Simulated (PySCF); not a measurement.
Computed IR spectrum (relative IR intensity) of a molecule C₃H₆N₂Si. Geometry optimised at TPSSh-D3(BJ)/def2-SVP. One conformer was computed; it need not be the lowest. Calculation: PySCF with TPSSh-D3(BJ)/def2-SVP. Frequencies are harmonic and unscaled.

Lines under 2 % of the strongest are left out, and lines within 2 cm⁻¹ are merged.

| ν (cm⁻¹) | relative intensity |
|---|---|
| 50 | 2.4 |
| 517 | 4.5 |
| 684 | 21 |
| 707 | 23 |
| 756 | 18 |
| 835 | 2.6 |
| 950 | 58 |
| 959 | 22 |
| 962 | 74 |
| 974 | 32 |
| 1061 | 4.5 |
| 1396 | 3.3 |
| 1429 | 3.8 |
| 1765 | 100 |
| 2219 | 45 |
| 2279 | 37 |
| 2283 | 35 |
| 2359 | 4.4 |
| 2971 | 15 |

### Question
Which structure fits?
A) C[SiH2]/N=C/C#N
B) N[Si@H]1C=CC=N1
C) N#CC/C=N/[SiH3]
D) [SiH3]c1c[nH]cn1

### Answer
C, N#CC/C=N/[SiH3]
